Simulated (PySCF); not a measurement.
Structure problem from calculated spectra and properties.

Formula: C6H18InSb.

| Quantity | Value |
| --- | --- |
| Triplet | lowest triplet excitation (Tamm–Dancoff): 4.98 eV [TDA PBE0/def2-SVPD] |
| 13C NMR | chemical shifts (computed TMS as zero) by class: 5.5 (3 C), -8.3 (3 C) ppm [GIAO KT2/pcSseg-1 (def2-TZVP on In, def2-TZVP on Sb)] |
| 1H NMR | chemical shifts (computed TMS as zero) by class: 0.75 (9 H), -0.17 (9 H) ppm [GIAO KT2/pcSseg-1 (def2-TZVP on In, def2-TZVP on Sb)] |
| Rotational structure | rotational constants A, B, C: 1.234, 0.418, 0.417 GHz [PBE0-D3(BJ)/def2-SVP] |
| UV, first state | lowest singlet excitation: 5.42 eV (229 nm, f = 0.033 summed over 2 states within 0.01 eV) [TDDFT PBE0/def2-SVPD] |
| Polarisability | 164.1 au [PBE0/def2-SVPD] |

The electronic properties come from PySCF, for the isolated species, density fitting. Levels stand in brackets. Isolated species at its PBE0-D3(BJ)/def2-SVP geometry, gas phase. Atoms past krypton carry effective core potentials; spin–orbit coupling is left out. Each NMR value is the plain mean over a class of atoms that symmetry, rotation or inversion makes alike.

Problem. What is the compound? Reason from the data.

Solution. 6 carbons fall into 2 classes; from least to most shielded: carbon bonded to Sb and 3 H (5.5 ppm, 3 C), carbon bonded to In and 3 H (-8.3 ppm, 3 C). Hydrogen classes from least to most shielded: 9 H on 3 like atoms (carbon bonded to Sb and 3 H) (0.75 ppm), 9 H on 3 like atoms (carbon bonded to In and 3 H) (-0.17 ppm). By its constants the optimised geometry is a nearly prolate symmetric top. Structure: `[CH3][In]([CH3])([CH3])<-[Sb]([CH3])([CH3])[CH3]` (In(SbMe3)Me3). The assignments are read from this structure; whether some other isomer fits the data as well wasn't checked. NMR values of atoms bound to In and Sb lack the spin–orbit term that these neighbours bring.

Cost: 3 timed runs behind this (inputs of 26 atoms) took 2 to 20 min of wall time each, on one thread of Arm Neoverse V2. Of these: TDDFT PBE0/def2-SVPD, 3.4 min; PBE0-D3(BJ)/def2-SVP geometry optimisation, 20 min. Each time covers all that its run computed. The hosts were shared, so the times are rough.
